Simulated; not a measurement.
# Reading a saddle point

A first-order saddle point of C$_{2}$H$_{7}$FZn, closed shell, PBE0-D4/def2-TZVP, with one imaginary mode of 971i cm⁻¹:

```tsv
atom	x (Å)	y (Å)	z (Å)
Zn1	-0.2935	-0.0690	-0.2098
C2	1.3105	1.0568	0.6267
C3	-1.3307	-1.6970	-0.3659
H4	0.4321	1.6075	-0.3334
F5	-0.4133	1.8004	-1.1128
H6	1.0409	0.9238	1.6782
H7	1.7488	2.0593	0.5594
H8	2.1183	0.3654	0.3723
H9	-2.3820	-1.4511	-0.5287
H10	-0.9814	-2.2845	-1.2180
H11	-1.2496	-2.3115	0.5321
```

Computed with an electronic-structure code (basis: def2-TZVPP and def2-QZVPP); correlated methods freeze the cores. The 3s and 3p shells of Cu and Zn are frozen; filled d shells are correlated. Extrapolation: Hartree–Fock as exp(−7.88 √X), correlation as X^−2.97.

**Question.** Which contacts change along the imaginary mode, and what lies on either side? (Judge from chemistry; the calculation decides.)

**Answer.** By the calculation: The step is C₂H₆Zn ([CH3][Zn][CH3]) + HF → CH₃FZn ([CH3][Zn][F]) + CH₄, with the molecules in contact on both sides. Shortening one way: Zn1–F5, C2–H4; lengthening the same way: Zn1–C2, H4–F5.
```
  pair  one side (Å)  saddle (Å)  other side (Å)
Zn1–F5          2.96        2.08            1.76
 C2–H4          2.10        1.41            1.09
Zn1–C2          1.96        2.13            3.23
 H4–F5          0.93        1.17            2.63
```

**Question.** Which side is lower, and how far does the saddle lie above each? (To be estimated.)

**Answer.** The calculation gives: The side with Zn1–F5, C2–H4 short is lower by 25.13 kcal/mol; the saddle lies 37.86 kcal/mol above it and 12.73 kcal/mol above the other (CCSD(T) at an estimated basis limit (MP2 extrapolated from triple and quadruple zeta, plus CCSD(T) − MP2 in triple zeta); electronic energies).

The T1 diagnostic stays at or below 0.015.

Labels in which every atom is bracketed show which atoms are joined, not bond orders.

For scale, one of the runs: CCSD(T)/def2-TZVPP, 255 basis functions, launched by `dft run in.yaml --threads 8 --pin off --events-out ev --progress --plain --max-ram 19148MiB`. Time: 110 s of wall clock on 8 CPU threads of an Arm Neoverse V2; the host was shared. Peak host memory: 5.9 GiB.
